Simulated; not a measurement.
Input (CAM-B3LYP/def2-TZVPD):

Input:
```yaml
crystal:
  periodic: [false, false, false]
  atoms:
    - {symbol: Pb, position_ang: [-0.00000000, -0.00000000, -0.42772181]}
    - {symbol: Cl, position_ang: [0.00000000, 0.00000000, 2.06312872]}
basis:
  gaussian:
    orbitals: def2-TZVPD
hamiltonian:
  xc: {name: CAM-B3LYP}
total_charge: -1
magnetization: {spin_polarized: true, initial_magnetization: 2}
```

Output:

```
WARN dft: RAYON_NUM_THREADS=1 ignored (pool sized by the plan → 1); use --threads N
Functional definition: CAM-B3LYP
integrals: 0.04 GiB planned
760 factors; their error is unknown
integrals: 0.07 GiB planned
243 factors; integrals over basis functions are off by at most 8.1e-5 eV
mean field: 0.50 GiB planned
mean field evaluation 1: about -17771.1356 eV, gradient 2.0e1 eV
mean field evaluation 2: about -17771.1935 eV, gradient 2.4e1 eV
mean field evaluation 4: about -17773.2921 eV, gradient 8.9e-1 eV
mean field evaluation 8: about -17773.3004 eV, gradient 4.8e-2 eV
mean field evaluation 16: about -17773.3508 eV, gradient 1.3e-4 eV
mean field -17773.35080626 eV, -653.1585949202 hartree, gradient 2.3e-5 eV, S^2 2.003900; 0 other end points of the search recorded, 0 dependent functions left out
reference -17773.35089127 eV, -653.1585980442 hartree; 21, 19 occupied and 81, 83 virtual orbitals, 760 factors
Total energy: -17773.35089127 eV, -653.1585980442 hartree
```
